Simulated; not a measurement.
Numerical settings for the berkelium ion Bk40+, [Kr] 4d10 4f11. Method: Dirac Kohn-Sham, PBE, spin-unpolarised, spherical densities, finite nucleus; open shells fill j = l - 1/2 first; Fermi nuclear charge, rms radius 5.82 fm (estimated from 0.836 A^(1/3) + 0.57 fm); computed with a radial shooting solver on a logarithmic mesh with Libxc functionals. The defaults (mesh step 0.008 in ln r, mesh end at 40 bohr or more with all orbitals vanishing there, Anderson mixing 0.5 over 9 steps, residual threshold near 1e-9 with the energy settled to 1e-9 hartree or 1e-11 of itself, here a cap of 63 iterations) give E = -31320.435 hartree and 4f7/2 at -1842.1 eV in 14 iterations. Run on one thread of a shared host, so times are rough (Arm Neoverse V1): 0.12 s of CPU time, 0.12 s wall, 14 iterations on 2189 mesh points. Changes against that run (0 stands for a change within the tolerance of the run):

setting                    iterations  converged  E (mhartree)  e(4f7/2) (meV)  CPU (s)
mesh step in ln r 0.03             14        yes       +0.0251        -0.00862     0.04
mesh step in ln r 0.12              4         no      diverged               -     0.01
mesh step in ln r 0.02             14        yes      +0.00215               0     0.06
mesh end (bohr) 8                  14        yes             0               0     0.12
mesh end (bohr) 12                 14        yes             0               0     0.12
residual threshold 1e-16           63         no             0               0     0.27
residual threshold 1e-05            9        yes             0          +0.992      0.1
mixing 0.05                        20        yes             0               0     0.16
linear mixing, mixing 1            29        yes             0               0     0.21
linear mixing, mixing 0.5          32        yes             0               0     0.22
mixing history 3                   17        yes             0               0     0.14
iteration cap 5                     5         no          +1.6       -3.18e+03     0.05

No run marked as converged misses the energy by more than 1 mhartree. A mesh that ends early acts as a hard wall.
